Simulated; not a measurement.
All-electron atom: Md4+ in [Hg] 5f11 6p5.5 7p0.5 (fractional occupations, a model configuration). All-electron calculation, Dirac Kohn-Sham, BLYP, spin-unpolarised, spherical densities, finite nucleus; open shells fill j = l - 1/2 first; Fermi nuclear charge, rms radius 5.89 fm (estimated from 0.836 A^(1/3) + 0.57 fm). Program: a radial shooting solver on a logarithmic mesh with Libxc functionals.

Normalised radial functions P(r) = r R(r) (large component), r in bohr:

r,6s1/2,6p1/2,7p1/2
0.000678,0.0763,0.0146,0.0063
0.0009263,0.0915,0.0189,0.0081
0.001265,0.1080,0.0247,0.0106
0.001729,0.1251,0.0323,0.0139
0.002362,0.1410,0.0426,0.0183
0.003227,0.1525,0.0567,0.0244
0.004408,0.1550,0.0756,0.0325
0.006022,0.1417,0.1005,0.0432
0.008227,0.1048,0.1315,0.0566
0.01124,0.0383,0.1662,0.0715
0.01548,-0.0588,0.1974,0.0849
0.02115,-0.1615,0.2065,0.0888
0.02889,-0.2252,0.1683,0.0723
0.03947,-0.1852,0.0585,0.0250
0.05392,-0.0057,-0.1142,-0.0493
0.07366,0.2338,-0.2647,-0.1139
0.1006,0.3063,-0.2381,-0.1020
0.1375,0.0279,0.0443,0.0200
0.1878,-0.3767,0.3604,0.1552
0.2566,-0.3201,0.2724,0.1139
0.3505,0.2985,-0.2636,-0.1184
0.4789,0.6145,-0.5670,-0.2369
0.6542,-0.0203,-0.0753,-0.0012
0.8938,-0.9031,0.7395,0.3310
1.221,-1.0772,1.0453,0.3101
1.668,-0.6367,0.7413,-0.1243
2.279,-0.2049,0.3034,-0.5909
3.113,-0.0329,0.0674,-0.6750
4.253,-0.0022,0.0068,-0.3877
5.811,0.0000,0.0002,-0.1074
7.938,0.0000,0.0000,-0.0120

6s1/2: eigenvalue -109.51 eV, 5 radial nodes at r = 0.0129, 0.0543, 0.140, 0.306, 0.650 bohr, <r> = 1.20 bohr, 90 % of the charge inside 1.70 bohr. 6p1/2: eigenvalue -84.461 eV, 4 radial nodes at r = 0.0442, 0.132, 0.305, 0.673 bohr, <r> = 1.31 bohr, 90 % of the charge inside 1.88 bohr. 7p1/2: eigenvalue -29.560 eV, 5 radial nodes at r = 0.0442, 0.132, 0.303, 0.655, 1.55 bohr, <r> = 3.01 bohr, 90 % of the charge inside 4.22 bohr.

The run behind this needed 0.22 s of wall time on one thread of Arm Neoverse V2. The host was shared with other jobs.
